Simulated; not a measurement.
All-electron atom: the chromium ion Cr+ in [Ar] 3d4.75 4p0.25 (fractional occupations, a model configuration). Method: scalar-relativistic Kohn-Sham, BLYP, spin-polarised, spherical densities, point nucleus; open shells are filled with parallel spins first; computed with a radial shooting solver on a logarithmic mesh with Libxc functionals.

Unscreened Slater integrals over Kohn-Sham orbitals (hartree). They are taken over the spin-up orbitals.

| integral | value |
|---|---|
| F0(4p,4p) | 0.24065 |
| F2(4p,4p) | 0.12597 |
| F0(4p,3d) | 0.30787 |
| F2(4p,3d) | 0.073620 |
| G1(4p,3d) | 0.039556 |
| G3(4p,3d) | 0.030260 |
| F0(4p,3p) | 0.31637 |
| F2(4p,3p) | 0.052031 |
| G0(4p,3p) | 0.012896 |
| G2(4p,3p) | 0.014600 |
| F0(4p,3s) | 0.31766 |
| G1(4p,3s) | 0.015162 |
| F0(3d,3d) | 0.69889 |
| F2(3d,3d) | 0.31150 |
| F4(3d,3d) | 0.19160 |
| F0(3d,3p) | 0.79899 |
| F2(3d,3p) | 0.36571 |
| G1(3d,3p) | 0.45444 |
| G3(3d,3p) | 0.27152 |
| F0(3d,3s) | 0.82016 |
| G2(3d,3s) | 0.34041 |
| F0(3p,3p) | 0.93822 |
| F2(3p,3p) | 0.46814 |
| F0(3p,3s) | 0.96743 |
| G1(3p,3s) | 0.64054 |
| F0(3s,3s) | 0.99969 |

Derived for the open shells (J is the average intra-shell exchange parameter used in DFT+U). 3d: Racah B = F2/49 - 5 F4/441 = 0.004185 hartree, C = 35 F4/441 = 0.01521 hartree, C/B = 3.63, F4/F2 = 0.615, J = (F2 + F4)/14 = 0.03594 hartree. 4p: J = F2/5 = 0.02519 hartree.

Timing: the run behind this took 0.14 s of wall time on one thread (processor not recorded).
